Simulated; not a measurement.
Gas-phase electronic energies from the program, PBE0-D4/def2-TZVP geometries. CBS: MP2 limit from def2 TZ/QZ plus the TZ coupled-cluster correction, frozen cores. Functionals use def2-TZVPP. Each species was taken in one conformer, which may not be the lowest.

`BOB[SiH3]` + ethylmethylamine → `BN(C)CC` + `OB[SiH3]`  (ligand exchange at a B–O bond)

| level | ΔE (kJ/mol) |
| --- | --- |
| BHLYP-D4 | -39.2 |
| ωB97X-V | -46.1 |
| HF/def2-SVP | -18.0 |
| SCS-MP2/def2-QZVPP | -44.7 |

(1) What does CCSD(T)/CBS give? (Best estimate.)

Largest T1 diagnostic among the species: 0.014.

Answers

(1) The calculation gave: -49.3 kJ/mol. The listed levels differ from it by 10.1, 3.2, 31.3, 4.6 kJ/mol.

From PBE to PBE0 (25 % exact exchange), in def2-TZVPP and without D4, ΔE moves by +6.9 kJ/mol. Leaving LDA and LC-ωPBE aside and taking each functional with its dispersion term where it has one, the values, not all of them listed here, spread over 21.9 kJ/mol, from PBE-D4 to BHLYP-D4. LDA lies −16.8 kJ/mol from PBE without D4. The D4 term adds −5.1 kJ/mol with B3LYP and −2.7 kJ/mol with PBE0; it sums over pairs of atoms, weighted by their polarisabilities, and B3LYP, whose exchange is more repulsive, gets the larger term.

B3LYP here is the variant with VWN-RPA as its local correlation; programs differ in this.

CCSD(T)/CBS has its own doubt, a few kJ/mol and more with outer-core shells, so smaller differences from it don't rank the levels.

Wall-clock times of runs on species here (8 to 15 atoms): PBE-D4/def2-TZVPP single point (4 runs), 1.8 to 12 s each; LC-wPBE/def2-TZVPP single point (3 runs), 1.9 to 9.5 s each; MP2/def2-QZVPP single point (4 runs), 11 to 73 s each; PBE0-D4/def2-TZVP vibrational analysis (4 runs), 57 s to 17 min each. They ran on 2 to 4 threads of Arm Neoverse V1 or Intel Xeon at 2.5 GHz (where recorded). Some hosts were shared with other jobs. The program was a development build.
